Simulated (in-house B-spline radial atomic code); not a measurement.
Ionising the meitnerium ion Mt⁹⁺ with different functionals

Computed with a radial B-spline atomic code at the basis-set limit: scalar-relativistic (spin-free X2C) Hamiltonian, Fermi nucleus of rms radius 6.01962 fm, spin-polarised at highest spin, spherical fractional occupations for the functionals, and exact exchange of hybrids averaged over the configuration. The ionisation energy is the difference of two self-consistent energies, [Rn] 5f14 → [Rn] 5f13, without Breit or QED terms; ε is the level of the shell that loses the electron (its least bound occupied spin orbital). There is no spin-orbit coupling in this Hamiltonian.

```json
{"method": "PBE0", "rung": "global hybrid", "ΔSCF (eV)": "186.53", "-ε(5f) (eV)": "177.98"}
{"method": "B3LYP", "rung": "global hybrid", "ΔSCF (eV)": "186.37", "-ε(5f) (eV)": "177.05"}
{"method": "TPSSh", "rung": "global hybrid", "ΔSCF (eV)": "186.48", "-ε(5f) (eV)": "175.61"}
{"method": "M06-2X", "rung": "global hybrid", "ΔSCF (eV)": "186.05", "-ε(5f) (eV)": "181.91"}
{"method": "BHandHLYP", "rung": "global hybrid", "ΔSCF (eV)": "186.20", "-ε(5f) (eV)": "181.55"}
{"method": "r2SCAN0", "rung": "global hybrid", "ΔSCF (eV)": "187.13", "-ε(5f) (eV)": "178.64"}
{"method": "B97-1", "rung": "global hybrid", "ΔSCF (eV)": "186.41", "-ε(5f) (eV)": "177.22"}
{"method": "HSE06", "rung": "range-separated hybrid", "ΔSCF (eV)": "?", "-ε(5f) (eV)": "?"}
{"method": "wB97X", "rung": "range-separated hybrid", "ΔSCF (eV)": "?", "-ε(5f) (eV)": "?"}
{"method": "CAM-B3LYP", "rung": "range-separated hybrid", "ΔSCF (eV)": "186.27", "-ε(5f) (eV)": "179.02"}
{"method": "LC-wPBE", "rung": "range-separated hybrid", "ΔSCF (eV)": "186.35", "-ε(5f) (eV)": "179.64"}
```

(1) What does HSE06 give?

(2) What does wB97X give?

(3) Among the functionals, which spreads more, the ΔSCF values or the orbital energies?

(4) How do they compare with the NIST value?

Answers

(1) ΔSCF 186.49 eV, and -ε(5f) = 177.52 eV.

(2) ΔSCF 186.25 eV, and -ε(5f) = 179.98 eV.

(3) The orbital energies: ΔSCF values span about 1.07 eV and the orbital energies 6.30 eV; here energy differences depend much less on the functional than eigenvalues do.

(4) NIST lists 187 eV ± 2.2 (tabulated theory, ground level to ground level). Errors run from -0.95 to +0.13 eV; all lie within about twice that uncertainty, so the table can't rank the methods.

Time and hardware: 11 timed runs behind this took 0.55 to 3.5 s of wall time each (median 0.75 s), on one thread (processor not recorded).
